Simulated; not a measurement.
The europium ion Eu3+, configuration [Kr] 4d10 4f6 5s1 5p6 6p1 (not the ground configuration). All-electron calculation, scalar-relativistic Kohn-Sham, exchange-only LDA, spin-polarised, spherical densities, finite nucleus; open shells are filled with parallel spins first (spin-orbit coupling, left out, can overturn this in heavy ions); Fermi nuclear charge, rms radius 5.1115 fm. Program: a radial shooting solver on a logarithmic mesh with Libxc functionals.

Local quantities along the radius. ELF = 1/(1 + alpha^2) is the electron localisation function; alpha = (tau - tau_W)/tau_unif compares the Pauli kinetic energy density with that of the uniform gas (summed over spins). tau is taken from the large components.

r (bohr),ELF,alpha
0.001256,0.999,0.02447
0.001463,0.999,0.02503
0.001703,0.999,0.02583
0.001982,0.999,0.02693
0.002289,0.999,0.02829
0.002665,0.999,0.03017
0.003103,0.999,0.03262
0.003612,0.999,0.03583
0.004205,0.998,0.04004
0.004895,0.998,0.04564
0.005699,0.997,0.05320
0.006634,0.996,0.06360
0.007723,0.994,0.07823
0.008991,0.990,0.09933
0.01047,0.983,0.1306
0.01219,0.969,0.1783
0.01407,0.942,0.2479
0.01638,0.884,0.3627
0.01907,0.773,0.5419
0.0222,0.608,0.8034
0.02585,0.442,1.124
0.03009,0.343,1.384
0.03503,0.333,1.415
0.04078,0.410,1.200
0.04748,0.546,0.9117
0.05527,0.673,0.6969
0.06434,0.739,0.5948
0.07491,0.730,0.6087
0.0872,0.633,0.7608
0.1007,0.476,1.050
0.1172,0.351,1.361
0.1365,0.365,1.319
0.1589,0.513,0.9744
0.185,0.676,0.6928
0.2153,0.745,0.5846
0.2507,0.692,0.6666
0.2919,0.464,1.075
0.3398,0.240,1.778
0.3955,0.279,1.608
0.4605,0.542,0.9183
0.5361,0.716,0.6299
0.6241,0.725,0.6162
0.7207,0.625,0.7750
0.839,0.442,1.124
0.9768,0.321,1.455
1.137,0.358,1.340
1.324,0.506,0.9876
1.541,0.610,0.8001
1.794,0.568,0.8729
2.089,0.331,1.422
2.431,0.099,3.014
2.831,0.064,3.817
3.295,0.178,2.150
3.836,0.372,1.299
4.43,0.386,1.262
5.158,0.242,1.771
6.004,0.084,3.306
6.99,0.015,8.079
8.138,0.001,26.33
9.473,0.000,118.1

On this mesh the ELF has minima near r = 0.035, 0.12, 0.34, 0.98, 2.8 bohr, which separate the shells, and maxima near 0.064 (0.74), 0.22 (0.75), 0.62 (0.72), 1.5 (0.61), 4.4 (0.39).

Self-consistent cycle (total energy in hartree, residual of the potential): 1: -10817.26467, 1e+01; 2: -10824.72939, 5e+00; 3: -10826.49265, 5e-01; 4: -10826.44614, 7e-01; 5: -10826.51342, 4e-02; 6: -10826.51650, 2e-03; 7: -10826.51650, 1e-03; 8: -10826.51651, 6e-04; 9: -10826.51651, 2e-04; 10: -10826.51651, 1e-04; 11: -10826.51651, 4e-05; 12: -10826.51651, 2e-06; 13: -10826.51651, 3e-08; 14: -10826.51651, 3e-09.

Timing: the calculation behind this took 0.3 s of wall time on one thread (processor not recorded).
